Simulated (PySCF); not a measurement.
Molecule: Phosphorus tribromide (SMILES BrP(Br)Br).

Numbering as in the mapped SMILES `[Br:1][P:2]([Br:3])[Br:4]`.

Geometry PBE0-D3(BJ)/def2-SVP throughout; GIAO in PySCF 2.14.0 with density-fitted response routines, gas phase, one conformer, non-relativistic; equivalent atoms averaged; functional PBE0.

(1) How do the shifts δ (against HBr, H3PO4 at the same level) depend on the basis set? (ppm; last column core-seconds on 1 thread of an Arm Neoverse V2, shared host)

(2) Which nucleus moves most, in ppm?

(3) Taking the largest basis, def2-TZVP (181 functions), as the yardstick, rank the others by their worst heavy-atom deviation.

Results:

(1) 
```tsv
basis set	functions	Br1/Br3/Br4	P2	core-s
STO-3G	63	203.0	314.4	3.9
6-31G	94	895.9	331.2	8
cc-pVDZ	99	780.3	316.2	9.4
6-31G*	114	762.6	328.4	10
def2-SVP	114	806.3	312.1	9
def2-TZVP	181	813.3	312.4	20
```

(2) Br1/Br3/Br4 (bromine bonded to P): from 203.0 ppm with STO-3G to 895.9 ppm with 6-31G. The smallest spread is 19.1 ppm, at P2.

(3) def2-SVP 7.0 ppm (114 functions), cc-pVDZ 33.0 ppm (99 functions), 6-31G* 50.7 ppm (114 functions), 6-31G 82.5 ppm (94 functions), STO-3G 610.4 ppm (63 functions).

Relativistic effects, spin–orbit coupling among them, are left out; they matter for Br and for the light atoms bonded to it.

A small basis that lands close on one nucleus may do so by chance; judge by the trend and by all nuclei.
